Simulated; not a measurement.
Input (BHLYP/def2-TZVPD):

Input:
```yaml
crystal:
  periodic: [false, false, false]
  atoms:
    - {symbol: O, position_ang: [-1.29736548, 0.95437683, 0.35818968]}
    - {symbol: C, position_ang: [-0.86902835, 0.07029536, -0.36861758]}
    - {symbol: B, position_ang: [0.67256538, -0.14630227, -0.45264912]}
    - {symbol: F, position_ang: [1.53000965, -0.76070056, 0.29653957]}
    - {symbol: H, position_ang: [-1.53981979, -0.47897051, -1.05942239]}
basis:
  gaussian:
    orbitals: def2-TZVPD
hamiltonian:
  xc: {name: BHLYP}
magnetization: {spin_polarized: true, initial_magnetization: 1}
output: {forces: true}
```

Output:

```
Functional definition: BHLYP
integrals: 0.06 GiB planned
913 factors; their error is unknown
mean field: 0.75 GiB planned
mean field evaluation 1: about -6485.3779 eV, gradient 3.7e1 eV
mean field evaluation 2: about -6455.7682 eV, gradient 8.9e1 eV
mean field evaluation 4: about -6491.3377 eV, gradient 6.3e0 eV
mean field evaluation 8: about -6491.6783 eV, gradient 2.2e-1 eV
mean field evaluation 16: about -6491.7190 eV, gradient 2.3e-3 eV
mean field -6491.71904352 eV, -238.5662746043 hartree, gradient 6.0e-5 eV, S^2 0.776854; 0 other end points of the search recorded, 0 dependent functions left out
the calculation of the forces begins
reference -6491.71921147 eV, -238.5662807764 hartree; 15, 14 occupied and 148, 149 virtual orbitals, 913 factors
Total energy: -6491.71921147 eV, -238.5662807764 hartree
Atom 0 at    -1.297365     0.954377     0.358190 Å, force     0.385115    -0.935815    -0.793945 eV/Å
Atom 1 at    -0.869028     0.070295    -0.368618 Å, force    -0.465530     0.689315     0.591260 eV/Å
Atom 2 at     0.672565    -0.146302    -0.452649 Å, force     0.327646    -0.174758     0.228956 eV/Å
Atom 3 at     1.530010    -0.760701     0.296540 Å, force    -0.433026     0.221000    -0.284920 eV/Å
Atom 4 at    -1.539820    -0.478971    -1.059422 Å, force     0.185795     0.200258     0.258649 eV/Å
Dipole moment:     0.131150    -0.383860    -0.309457 e Å
```
